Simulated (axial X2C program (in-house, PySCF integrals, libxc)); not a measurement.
Spin–orbit effects along a row: molecules with H, HF

Calculated with an axial X2C code built on PySCF integrals, spin-free (one-electron X2C) or two-component (2c: spin–orbit coupling with atomic mean-field Coulomb and Gaunt terms, which also bring small scalar terms), in Dyall basis sets with cores contracted in-house; open shells are unrestricted.

Basis sets: Cf dyall-cv3z, Db dyall-cv3z, Fr dyall-cv3z, H dyall-v3z, Nh dyall-cv3z, Ra dyall-cv3z, Rf dyall-cv3z, Rg dyall-cv3z, Ts dyall-cv3z.

```csv
molecule,spin-free state,Re (Å),ωe (cm⁻¹),De (eV),2c state,Re 2c (Å),ωe 2c (cm⁻¹),De 2c (eV)
FrH,"M_S = 0, Λ = 0",2.634,854.4,0.79,Ω = 0,2.621,861.8,0.80
RaH,"M_S = 1/2, Λ = 0",2.407,1081.2,1.29,Ω = 1/2,2.398,1088.6,1.31
CfH,"M_S = 5/2, Λ = 3",2.165,1190.9,0.64,Ω = 17/2,2.145,1228.8,1.12
RfH,"M_S = 1/2, Λ = 2",1.943,1545.4,2.23,Ω = 3/2,1.914,1617.1,2.78
DbH,"M_S = 1, Λ = 0",1.832,1723.6,1.44,Ω = 2,1.827,1798.5,2.39
RgH,"M_S = 0, Λ = 0",1.514,2833.3,2.05,Ω = 0,1.521,2760.1,1.51
NhH,"M_S = 0, Λ = 0",2.012,1251.0,1.44,Ω = 0,1.709,1685.2,0.46
TsH,"M_S = 0, Λ = 0",1.795,2092.8,1.64,Ω = 0,1.971,1562.0,0.66
```

**Question.** Work out the shifts from the spin-free to the two-component result.

**Answer.** 

| molecule | 2c state | ΔRe (Å) | Δωe (cm⁻¹) | ΔDe (eV) |
| --- | --- | --- | --- | --- |
| FrH | Ω = 0 | -0.013 | 7.4 | 0.01 |
| RaH | Ω = 1/2 | -0.009 | 7.4 | 0.02 |
| CfH | Ω = 17/2 | other state | other state | n/a |
| RfH | Ω = 3/2 | -0.029 | 71.7 | 0.55 |
| DbH | Ω = 2 | other state | other state | n/a |
| RgH | Ω = 0 | 0.007 | -73.2 | -0.54 |
| NhH | Ω = 0 | -0.303 | 434.2 | -0.98 |
| TsH | Ω = 0 | 0.176 | -530.8 | -0.98 |

Shifts of one unit in the last digit are rounding.

Each entry is the lowest single determinant of a limited PBE0 search at one distance. De goes to single-determinant-based atoms at the same level (for ions the charge split of lowest energy) and is withheld (n/a) where an atom does not fit its ground term or J level. Main or longest-lived isotopes. One determinant is a doubtful description, or other states lie close, for CfH, RfH, DbH; these need not be ground states, and all values refer to the states named. With several unpaired electrons the Ω given is that of one determinant, not necessarily of the lowest component. The lowest determinant changes configuration between the Hamiltonians for CfH, DbH, so two states are compared there.

Timing: 16 timed runs behind this (inputs of 2 atoms) took 1.9 to 11 s of wall time each (median 4.4 s), on 1 to 2 threads of various AMD EPYC, Arm Neoverse and Intel Xeon processors. The hosts were shared, so the times are rough.
